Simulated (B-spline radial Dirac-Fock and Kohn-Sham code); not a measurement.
Calculated with a radial B-spline solver, using Dirac-Fock ΔSCF + Breit + QED. Free neutral atoms.

Question: Order these X-ray lines by photon energy, lowest first.
A. Pr Lβ3
B. Cd Lβ3
C. Np Mα1
D. Sb Lγ5
E. Pd Lγ5
F. Sb Lℓ

Answer: F (3185.7 eV), E (3237.6 eV), C (3262.8 eV), B (3405.3 eV), D (4219.9 eV), A (5597.2 eV).
